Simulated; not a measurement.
Species: Pu12+. Configuration: [Hg] 6p(1/2: 1, 3/2: 1). Method: Dirac Kohn-Sham, PBE, spin-unpolarised, spherical densities, finite nucleus; Fermi nuclear charge, rms radius 5.8948 fm; computed with a radial shooting solver on a logarithmic mesh with Libxc functionals.

Normalised radial functions P(r) = r R(r) (large component), r in bohr:

```
   r/bohr * 5d5/2, o 6p3/2 (the largest magnitude, 1.3, reaches the edge; | marks zero, & curves that meet)
 0.001936                             &
 0.002582                             &
 0.003444                             &
 0.004593                             *o
 0.006078                             *o
 0.008106                             *o
  0.01081                             * o
  0.01442                             |* o
  0.01923                             |*  o
  0.02545                             | * o
  0.03394                             |   *o
  0.04527                             |  o  *
  0.06038                             o        *
  0.08053                         o   |          *
   0.1066                       o     |        *
   0.1421                         o   |  *
   0.1895                     *       |  o
   0.2528              *              |        o
   0.3372                  *          |    o
   0.4497                      o      |    *
    0.595                o            |                     *
   0.7936                         o   |                          *
    1.059                             |             o    *
    1.412                             |       *             o
    1.883                             | *            o
    2.491                             *    o
    3.323                             *o
    4.432                             &
```

5d5/2: eigenvalue -293.96 eV, 2 radial nodes at r = 0.154, 0.417 bohr, <r> = 0.820 bohr, 90 % of the charge inside 1.18 bohr. 6p3/2: eigenvalue -177.60 eV, 4 radial nodes at r = 0.0606, 0.170, 0.386, 0.847 bohr, <r> = 1.44 bohr, 90 % of the charge inside 2.00 bohr.

The run behind this took 0.14 s of wall time on one thread (processor not recorded).
